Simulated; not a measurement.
Reactions of C₃H₇AlO (`CO[CH]1[CH2][AlH]1`).

Gas-phase electronic energies from the program, PBE0-D4/def2-TZVP geometries. CCSD(T)/CBS adds triple-zeta CCSD(T) − MP2 to the extrapolated MP2 energy (def2 sets, frozen cores). This one scheme is used for every species, atoms too. No spin–orbit coupling; open shells (•) take unrestricted orbitals. Spin–orbit coupling would lower the free atoms: a little for Al, C, O. One conformer a species, not always the lowest. Close contacts that the SMILES don't draw, and that count in the energies: H···Al 1.95 Å in `BN[CH]1[CH2][AlH]1`.

(1) Order these by ΔE at CCSD(T)/CBS, lowest first. (Estimate.)
A. `CO[CH]1[CH2][AlH]1` → `O[C]1([AlH2])CC1`
B. `CO[CH]1[CH2][AlH]1` → `C=CC[O][AlH2]`
C. `CO[CH]1[CH2][AlH]1` → Al• + 3 C• + 7 H• + O•
D. `CO[CH]1[CH2][AlH]1` → `C[C]1(C)[O][AlH]1`
E. `CO[CH]1[CH2][AlH]1` + H–F → `F[CH]1[CH2][AlH]1` + CH₃OH
F. `CO[CH]1[CH2][AlH]1` → `C1C[O][AlH][CH2]1`
G. `CO[CH]1[CH2][AlH]1` + `BN` → `BN[CH]1[CH2][AlH]1` + CH₃OH

Largest T1 diagnostic: 0.018, for Al•.

## Answers

(1) F (-84.7 kcal/mol), B (-63.7 kcal/mol), D (-48.0 kcal/mol), A (-22.5 kcal/mol), G (-8.9 kcal/mol), E (+4.9 kcal/mol), C (+1027.7 kcal/mol).

Wall times of runs on species here (2 to 12 atoms): PBE0-D4/def2-TZVP relaxation (10 runs), 0.76 to 56 s each; PBE0-D4/def2-TZVP vibrational analysis (6 runs), 1.2 s to 2.9 min each. They ran on 2 to 4 threads of various AMD EPYC, Arm Neoverse and Intel Xeon processors (where recorded). Some hosts were shared, and the program was a development build.
